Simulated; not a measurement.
Values are calculated unless marked as measured or tabulated.
Species: La II. Configuration: [Xe] 5d2 (the NIST ground configuration). Code: a radial shooting solver on a logarithmic mesh with Libxc functionals. Model: scalar-relativistic Kohn-Sham, XLYP, spin-polarised, spherical densities, finite nucleus; open shells are filled with parallel spins first (spin-orbit coupling, left out, can overturn this in heavy ions); Fermi nuclear charge, rms radius 4.855 fm.

Normalised radial functions P(r) = r R(r), r in bohr:

```
   r/bohr * 4d down, o 5p up, + 5d down (the largest magnitude, 1.26, reaches the edge; | marks zero, & curves that meet)
 0.004511                             &
 0.006114                             &
  0.00822                             &o
  0.01105                             &o
  0.01486                             &o
  0.01998                             & o
  0.02707                             +* o
   0.0364                             + * o
  0.04894                             |+ *o
  0.06579                             |+  o *
  0.08846                             | &      *
   0.1189                            o|  +         *
   0.1612                        o    |   +          *
   0.2167                       o     |  +         *
   0.2914                          o  |+  *
   0.3917                  *       +  |    o
   0.5267      *                +     |         o
   0.7081  *                     +    |     o
   0.9596        *              o     +
     1.29             o    *          |      +
    1.735           o             *   |           +
    2.332                o           *|            +
    3.135                       o     *           +
    4.216                           o *       +
    5.713                             &   +
    7.681                             &+
    10.33                             &
```

4d down: eigenvalue -107.28 eV, 1 radial node at r = 0.316 bohr, <r> = 0.768 bohr, 90 % of the charge inside 1.15 bohr. 5p up: eigenvalue -26.425 eV, 3 radial nodes at r = 0.109, 0.325, 0.829 bohr, <r> = 1.82 bohr, 90 % of the charge inside 2.66 bohr. 5d down (empty): eigenvalue -6.665 eV, 2 radial nodes at r = 0.305, 0.950 bohr, <r> = 2.97 bohr, 90 % of the charge inside 4.66 bohr.

Time and hardware: the run behind this took 0.35 s (wall time) on one thread of Arm Neoverse N1. The host was shared with other jobs, which can slow a run.
